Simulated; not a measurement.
Harmonic frequencies (cm⁻¹) at PBE0-D4/def2-TZVP from the program: 200, 271, 284, 474, 475, 680, 842, 982, 1192, 1317, 1733, 3242.

Problem. Which molecule is it?
A. `CN=C=S`
B. `FC=C(Cl)Cl`
C. `[C-]#[N+][N+]#[C-]`
D. `I[As](I)I`

Solution. B.

Wall times of runs on species here: PBE0-D4/def2-TZVP vibrational analysis (4 runs), 6.5 to 75 s each. They ran on 2 to 4 threads of various AMD EPYC, Arm Neoverse and Intel Xeon processors. Shared hosts; development build.
